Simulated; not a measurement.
Saddle point of CH3BClFO, closed shell (CH₃BClFO ([CH3][O][B]([F])[Cl]) → CH₂BClO ([Cl][B]1[CH2][O]1) + HF; bonds formed: B1–C4, F2–H5; bonds broken: B1–F2, C4–H5), PBE0-D4/def2-TZVP structure:

B1  (-0.003, -0.782, -0.013)
F2  (0.032, -0.435, -1.672)
O3  (-1.102, -0.332, 0.623)
C4  (-0.111, 0.745, 0.464)
H5  (0.326, 0.368, -1.005)
Cl6  (0.998, -2.179, 0.262)
H7  (-0.547, 1.608, -0.043)
H8  (0.407, 1.007, 1.383)
(Å)

Energies are electronic, without zero-point energy. Barriers and step energies count from the start structure reached by relaxing down the imaginary mode; all methods use the PBE0-D4 structures, on which another method's saddle can fall below an end. Program: an electronic-structure code. Basis: def2-TZVPP, with def2-QZVPP for the basis limit. Cores are frozen in the correlated methods. B3LYP uses VWN-RPA correlation. Extrapolation: Hartree–Fock as exp(−7.88 √X), correlation as X^−2.97.

```tsv
method	barrier (kcal/mol)	step energy (kcal/mol)
SPW92	77.90	72.89
PBE-D4	81.41	66.82
BLYP-D4	88.39	68.39
r2SCAN-D4	87.57	71.97
B97M-V	91.82	72.01
PBE0-D4	88.01	71.06
B3LYP-D4	?	72.05
r2SCAN0-D4	?	74.46
BHLYP-D4	101.28	77.48
CAM-B3LYP-D4	94.50	74.66
wB97X-V	91.41	72.56
wB97M-V	90.28	71.98
B2PLYP	?	71.70
PBE-QIDH	91.98	73.10
RPA on PBE	91.21	69.38
HF	115.28	81.41
MP2	90.44	70.20
CCSD	96.67	72.97
CCSD(T)	92.89	71.29
```

Problem. Fill in the withheld barriers. (Judge from chemistry; the value comes from the calculation.)

Solution. By the calculation: B2PLYP 93.55; B3LYP-D4 93.22; r2SCAN0-D4 91.85 kcal/mol. Each is the energy of the saddle less that of the start structure, by the same method.

For comparison, the barrier by CCSD(T) at an estimated basis limit (MP2 extrapolated from triple and quadruple zeta, plus CCSD(T) − MP2 in triple zeta) is 93.16 kcal/mol.

No T1 diagnostic of these runs exceeds 0.013.

Labels in which every atom is bracketed show which atoms are joined, not bond orders.

For scale, one of the runs: CCSD(T)/def2-TZVPP, 208 basis functions (an equivalent command: `dft run in.yaml --threads 4`). Hardware: 4 CPU threads, shared host. Wall time 55 s; peak host memory 3 GiB.
